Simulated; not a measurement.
Computed with an electronic-structure code on PBE0-D4/def2-TZVP structures; ΔE is electronic, products minus reactants. CCSD(T)/CBS adds triple-zeta CCSD(T) − MP2 to the extrapolated MP2 energy (def2 sets, frozen cores). For Br outer-core shells are correlated without core-valence functions, which leaves a few kJ/mol of doubt a bond. Scalar relativity is left out up to krypton. One conformer a species, not always the lowest.

Consider the ligand exchange at a B–N bond: `BN(C)[SiH3]` + `OC[SiH2]Br` → `BOC[SiH2]Br` + `CN[SiH3]`.

| level | ΔE (kJ/mol) |
| --- | --- |
| MP2/def2-QZVPP | 2.2 |
| MP2/CBS(def2) | 2.6 |

Question: What does CCSD(T)/CBS give? (An estimate is asked.)

Answer: the program gave: +1.3 kJ/mol. The listed levels differ from it by 0.9, 1.3 kJ/mol.

Largest T1 diagnostic among the species: 0.012.

In def2-TZVPP, CCSD(T) changes the Hartree–Fock value by +15.0 kJ/mol (the triples alone add +2.2 kJ/mol) and MP2 changes it by +16.3 kJ/mol.

CCSD(T)/CBS has its own doubt, a few kJ/mol and more with outer-core shells, so smaller differences from it don't rank the levels.

Wall-clock times of runs on species here (9 to 12 atoms): PBE0-D4/def2-TZVPP single point (4 runs), 1.4 to 5.5 s each; PBE0-D4/def2-TZVP vibrational analysis (3 runs), 97 s to 3.8 min each. They ran on 2 to 4 threads of AMD EPYC 9R45 or Arm Neoverse V1 (where recorded). Some hosts were shared, and the program was a development build.
